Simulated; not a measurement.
Consider the ligand exchange at the Si–O bond: `[SiH3][O][Zn][O][SiH3]` + `NN[SiH3]` → `NN([SiH3])[SiH3]` + `[OH][Zn][O][SiH3]`.

Computed with an electronic-structure code on PBE0-D4/def2-TZVP structures; ΔE is electronic, products minus reactants. CCSD(T)/CBS adds triple-zeta CCSD(T) − MP2 to the extrapolated MP2 energy (def2 sets, frozen cores). Functionals use def2-TZVPP. Scalar relativity is left out up to krypton. Each species was taken in one conformer, which may not be the lowest.

`[SiH3][O][Zn][O][SiH3]`:

```xyz
11

Si    2.643   -1.149    1.116
O     1.194   -0.483    1.434
Zn   -0.301    0.022    0.677
O    -1.856    0.532    0.056
Si   -2.575    1.144   -1.267
H     2.500   -2.550    0.625
H     3.454   -1.160    2.361
H     3.379   -0.379    0.072
H    -2.364    0.269   -2.456
H    -4.035    1.260   -1.015
H    -2.039    2.495   -1.602
```

`NN[SiH3]`:

Cartesian coordinates in Å:
```
N 1.102 0.485 1.080
N 0.075 0.760 0.158
Si -0.733 -0.450 -0.747
H 0.803 -0.208 1.757
H 1.918 0.129 0.595
H -0.244 1.711 0.222
H -1.374 -1.479 0.125
H 0.222 -1.182 -1.627
H -1.769 0.235 -1.564
```

`NN([SiH3])[SiH3]`:

Z-matrix (Å, degrees):
```
Si
N 1 1.727
H 1 1.483 2 108.9
H 1 1.491 2 110.2 3 -121.1
H 1 1.491 2 110.2 3 121.1
Si 2 1.730 1 132.2 3 0.0
N 2 1.433 1 117.6 3 -180.0
H 6 1.487 2 111.2 1 -119.5
H 6 1.487 2 106.8 1 0.1
H 6 1.487 2 111.2 1 119.7
H 7 1.015 2 109.9 1 -59.6
H 7 1.015 2 109.9 1 59.6
```

`[OH][Zn][O][SiH3]`:

Cartesian coordinates in Å:
```
O 2.216 -1.537 1.826
Zn 1.233 -0.567 0.731
O 0.388 0.385 -0.477
Si -1.089 0.720 -1.061
H 1.952 -1.503 2.747
H -0.958 1.617 -2.240
H -1.807 -0.518 -1.484
H -1.936 1.403 -0.041
```

(1) Is it downhill or uphill in electronic energy at CCSD(T)/CBS, and by how much? (Estimate.)

(2) What do these levels give: r2SCANh-D4, BHLYP-D4, CAM-B3LYP-D4, ωB97M-V, PBE, LC-ωPBE? (Estimate.)

Largest T1 diagnostic among the species: 0.016.

Results:

(1) Computed: Uphill: ΔE = +51.2 kJ/mol.

(2) Computed: r2SCANh-D4 52.7, BHLYP-D4 59.8, CAM-B3LYP-D4 56.2, ωB97M-V 51.4, PBE 45.7, LC-ωPBE 56.6 kJ/mol.

From PBE to PBE0 (25 % exact exchange), in def2-TZVPP and without D4, ΔE moves by +7.2 kJ/mol. Leaving LDA and LC-ωPBE aside and taking each functional with its dispersion term where it has one, the values, not all of them listed here, spread over 21.7 kJ/mol, from revPBE-D4 to BHLYP-D4. LDA lies −3.1 kJ/mol from PBE without D4.

Wall times of runs on species here (8 to 12 atoms): revPBE-D4/def2-TZVPP single point (4 runs), 1.2 to 6.5 s each on 2 to 4 threads, plus one NVIDIA H100 GPU for one of the runs; BHLYP-D4/def2-TZVPP single point (4 runs), 1.4 to 3.5 s each on 2 to 4 threads, plus one NVIDIA H100 GPU for one of the runs; B97M-V/def2-TZVPP single point (4 runs), 3.6 to 6 s each on 2 to 4 threads, plus one NVIDIA H100 GPU for one of the runs; PBE0-D4/def2-TZVP vibrational analysis (4 runs), 46 s to 2.7 min each on 2 to 4 threads, plus one NVIDIA H100 GPU for one of the runs. They ran on various AMD EPYC, Arm Neoverse and Intel Xeon processors (where recorded). Some hosts and some GPUs were shared, so the times are rough. The program was a development build.
